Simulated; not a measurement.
C9H8OS, SMILES Cc1csc(-c2ccco2)c1. Atoms are numbered in the order given.

```xyz
19

C      1.2554    -3.7040     0.0000
C      0.4441    -2.4469     0.0000
C     -0.9293    -2.4010     0.0000
S     -1.5406    -0.7963     0.0000
C      0.0593    -0.1344     0.0000
C      0.2671     1.2929     0.0000
C      1.3943     2.0774     0.0000
C      0.9387     3.4288     0.0000
C     -0.4236     3.3673     0.0000
O     -0.8329     2.0824     0.0000
C      1.0048    -1.1367     0.0000
H      1.9072    -3.7574    -0.8865
H      0.6129    -4.5951     0.0000
H      1.9072    -3.7574     0.8865
H     -1.6196    -3.2440     0.0000
H      2.4230     1.7258     0.0000
H      1.5467     4.3306     0.0000
H     -1.2070     4.1201     0.0000
H      2.0780    -0.9385     0.0000
```
Charge 0, spin multiplicity 1.

Coordinates come from a PBE0-D3(BJ)/def2-SVP optimisation. The values are those of a single conformer.

Two levels are set side by side: PBE-D3(BJ)/def2-SVP and PBE0-D3(BJ)/def2-SVP. Each level has its own optimised geometry; the coordinates shown are those of the second. Differences are taken from unrounded values.

```json
[
 {"quantity": "mean bond length (Å)", "PBE0-D3(BJ)": "1.309"},
 {"quantity": "bond C1–C2 (Å)", "PBE0-D3(BJ)": "1.496"},
 {"quantity": "bond C2–C3 (Å)", "PBE0-D3(BJ)": "1.374"},
 {"quantity": "bond C2–C11 (Å)", "PBE0-D3(BJ)": "1.425"},
 {"quantity": "bond C3–S4 (Å)", "PBE0-D3(BJ)": "1.717"},
 {"quantity": "bond S4–C5 (Å)", "PBE0-D3(BJ)": "1.731"},
 {"quantity": "bond C5–C6 (Å)", "PBE0-D3(BJ)": "1.442"},
 {"quantity": "bond C5–C11 (Å)", "PBE0-D3(BJ)": "1.378"},
 {"quantity": "bond C6–C7 (Å)", "PBE0-D3(BJ)": "1.373"},
 {"quantity": "bond C6–O10 (Å)", "PBE0-D3(BJ)": "1.354"},
 {"quantity": "bond C7–C8 (Å)", "PBE0-D3(BJ)": "1.426"},
 {"quantity": "bond C8–C9 (Å)", "PBE0-D3(BJ)": "1.364"},
 {"quantity": "bond C9–O10 (Å)", "PBE0-D3(BJ)": "1.348"},
 {"quantity": "bond C1–H12 (Å)", "PBE0-D3(BJ)": "1.102"},
 {"quantity": "bond C1–H13 (Å)", "PBE0-D3(BJ)": "1.099"},
 {"quantity": "bond C1–H14 (Å)", "PBE0-D3(BJ)": "1.102"},
 {"quantity": "bond C3–H15 (Å)", "PBE0-D3(BJ)": "1.090"}
]
```

What does PBE-D3(BJ) give, and how far is it from PBE0-D3(BJ)? (Estimate from the structure and the level; the computed values follow.)


```tsv
quantity	PBE-D3(BJ)	PBE-D3(BJ) minus PBE0-D3(BJ)
mean bond length (Å)	1.319	0.010
bond C1–C2 (Å)	1.503	0.007
bond C2–C3 (Å)	1.387	0.013
bond C2–C11 (Å)	1.431	0.006
bond C3–S4 (Å)	1.732	0.015
bond S4–C5 (Å)	1.750	0.018
bond C5–C6 (Å)	1.444	0.001
bond C5–C11 (Å)	1.391	0.013
bond C6–C7 (Å)	1.387	0.014
bond C6–O10 (Å)	1.372	0.018
bond C7–C8 (Å)	1.431	0.005
bond C8–C9 (Å)	1.376	0.013
bond C9–O10 (Å)	1.364	0.015
bond C1–H12 (Å)	1.110	0.008
bond C1–H13 (Å)	1.107	0.008
bond C1–H14 (Å)	1.110	0.008
bond C3–H15 (Å)	1.097	0.008
```

Exact exchange shortens and stiffens bonds; PBE has none. Differences between two approximate levels are no errors against the true value.
